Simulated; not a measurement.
Exchange energies: the exact (Fock) value of the Kohn-Sham orbitals and density-functional approximations, in hartree. Species: Se+ [Ar] 3d10 4s2 4p3; Sb [Kr] 4d10 5s2 5p3. Calculated with a radial shooting solver on a logarithmic mesh with Libxc functionals: non-relativistic Kohn-Sham, exchange-only B88, spin-polarised, spherical densities, point nucleus. Every spin shell is full or empty, so the densities are truly spherical. Functionals are evaluated on that one density, not self-consistently.

\begin{tabular}{lrr}
functional & Se+ & Sb \\ \hline
exact & -85.1851 & -163.713 \\
LDA & -80.425 & -155.82 \\
PBE & -84.904 & -163.01 \\
PBEsol & -83.062 & -160.02 \\
AM05 & -80.828 & -156.35 \\
B86b & -85.318 & -163.69 \\
G96 & -85.529 & -164.27 \\
APBE & -85.635 & -164.20 \\
revTPSS & -84.577 & -162.20 \\
SCAN & -85.444 & -163.98 \\
r2SCAN & -85.220 & -163.54 \\
MS2 & -84.894 & -162.74 \\
TASK & -83.117 & -160.07 \\
MVS & -85.261 & -163.83 \\
\end{tabular}

Cost: of two timed runs behind this, the shorter took 0.26 s of wall time and the longer 0.31 s, on one thread (processor not recorded).
